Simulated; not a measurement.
The numbers below are computed, except where a source is named.
All-electron atom: Lr IV in [Xe] 4f14 5d10 5f14 6s1.75 6p6 6d0.25 (fractional occupations, a model configuration). Code: a radial shooting solver on a logarithmic mesh with Libxc functionals. Model: Dirac Kohn-Sham, HCTH/407, spin-unpolarised, spherical densities, finite nucleus; open shells are shared between the two j in proportion to 2j + 1; Fermi nuclear charge, rms radius 5.95 fm (estimated from 0.836 A^(1/3) + 0.57 fm).

Unscreened Slater integrals over Kohn-Sham orbitals (eV). Large and small components are both included.

\begin{tabular}{lr}
integral & value \\ \hline
F0(6d5/2,6d5/2) & 10.730 \\
F2(6d5/2,6d5/2) & 5.7229 \\
F4(6d5/2,6d5/2) & 3.8061 \\
F0(6d5/2,6d3/2) & 10.995 \\
F2(6d5/2,6d3/2) & 5.8440 \\
G2(6d5/2,6d3/2) & 5.8260 \\
G4(6d5/2,6d3/2) & 3.8752 \\
F0(6d5/2,5f7/2) & 13.378 \\
F2(6d5/2,5f7/2) & 3.9648 \\
F4(6d5/2,5f7/2) & 2.0044 \\
G1(6d5/2,5f7/2) & 1.8874 \\
G3(6d5/2,5f7/2) & 1.4830 \\
G5(6d5/2,5f7/2) & 1.1351 \\
F0(6d5/2,5f5/2) & 13.426 \\
F2(6d5/2,5f5/2) & 3.8510 \\
F4(6d5/2,5f5/2) & 1.9147 \\
G1(6d5/2,5f5/2) & 1.7022 \\
G3(6d5/2,5f5/2) & 1.3677 \\
G5(6d5/2,5f5/2) & 1.0548 \\
F0(6d3/2,6d3/2) & 11.287 \\
F2(6d3/2,6d3/2) & 6.0068 \\
F0(6d3/2,5f7/2) & 14.002 \\
F2(6d3/2,5f7/2) & 4.3868 \\
G3(6d3/2,5f7/2) & 1.7506 \\
G5(6d3/2,5f7/2) & 1.3301 \\
F0(6d3/2,5f5/2) & 14.058 \\
F2(6d3/2,5f5/2) & 4.2686 \\
G1(6d3/2,5f5/2) & 2.0714 \\
G3(6d3/2,5f5/2) & 1.6212 \\
F0(5f7/2,5f7/2) & 25.080 \\
F2(5f7/2,5f7/2) & 12.436 \\
F4(5f7/2,5f7/2) & 8.1320 \\
F6(5f7/2,5f7/2) & 5.9782 \\
F0(5f7/2,5f5/2) & 25.456 \\
F2(5f7/2,5f5/2) & 12.630 \\
F4(5f7/2,5f5/2) & 8.2650 \\
G2(5f7/2,5f5/2) & 12.605 \\
G4(5f7/2,5f5/2) & 8.2515 \\
G6(5f7/2,5f5/2) & 6.0692 \\
F0(5f5/2,5f5/2) & 25.848 \\
F2(5f5/2,5f5/2) & 12.846 \\
F4(5f5/2,5f5/2) & 8.4156 \\
\end{tabular}

Cost: the run behind this took 0.28 s of wall time on one thread of Arm Neoverse N1. The host was shared with other jobs.
